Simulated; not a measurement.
Hs+, 107 electrons, occupied as [Rn] 5f12 6d6 7s2 7p1 (not the ground configuration). Method: Dirac Kohn-Sham, PBE, spin-unpolarised, spherical densities, point nucleus; open shells fill j = l - 1/2 first; computed with a radial shooting solver on a logarithmic mesh with Libxc functionals.

X-ray form factor f0, the Fourier transform of the density (f0(0) = 107):

sin(theta)/lambda (1/angstrom)  f0 (electrons)
0.05                                   105.635
0.1                                    102.017
0.15                                    97.165
0.2                                     91.959
0.25                                    86.877
0.3                                     82.095
0.4                                     73.515
0.5                                     66.149
0.6                                     59.874
0.8                                     50.046
1                                       42.887
1.25                                    36.318
1.5                                     31.277
2                                       23.469

Cost: the calculation behind this needed 0.26 s of wall time on one thread (processor not recorded).
